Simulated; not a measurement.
All-electron atom: Ta II in [Xe] 4f14 5d3 6s1. Calculated with a radial shooting solver on a logarithmic mesh with Libxc functionals: scalar-relativistic Kohn-Sham, TASK exchange with Perdew-Wang LDA correlation, spin-unpolarised, spherical densities, finite nucleus; meta-GGA in the generalised Kohn-Sham scheme; Fermi nuclear charge, rms radius 5.3507 fm.

Unscreened Slater integrals over Kohn-Sham orbitals (cm^-1).

integral    value
F0(5d,5d)   97243
F2(5d,5d)   48640
F4(5d,5d)   31508
F0(5d,6s)   74211
G2(5d,6s)   22083
F0(5d,4f)  128770
F2(5d,4f)   28199
F4(5d,4f)   13130
G1(5d,4f)   11425
G3(5d,4f)  9621.0
G5(5d,4f)  7410.9
F0(5d,5p)  116210
F2(5d,5p)   53698
G1(5d,5p)   62584
G3(5d,5p)   38183
F0(6s,6s)   64650
F0(6s,4f)   85176
G3(6s,4f)  2714.1
F0(6s,5p)   80489
G1(6s,5p)  6351.6
F0(4f,4f)  319410
F2(4f,4f)  153040
F4(4f,4f)   96286
F6(4f,4f)   69350
F0(4f,5p)  187070
F2(4f,5p)   60023
G2(4f,5p)   27613
G4(4f,5p)   21957
F0(5p,5p)  152860
F2(5p,5p)   81865

Derived for the open shells (J is the average intra-shell exchange parameter used in DFT+U). 5d: Racah B = F2/49 - 5 F4/441 = 635.4 cm^-1, C = 35 F4/441 = 2501 cm^-1, C/B = 3.94, F4/F2 = 0.648, J = (F2 + F4)/14 = 5725 cm^-1.

Run time: the run behind this needed 0.17 s of wall time on one thread (processor not recorded).
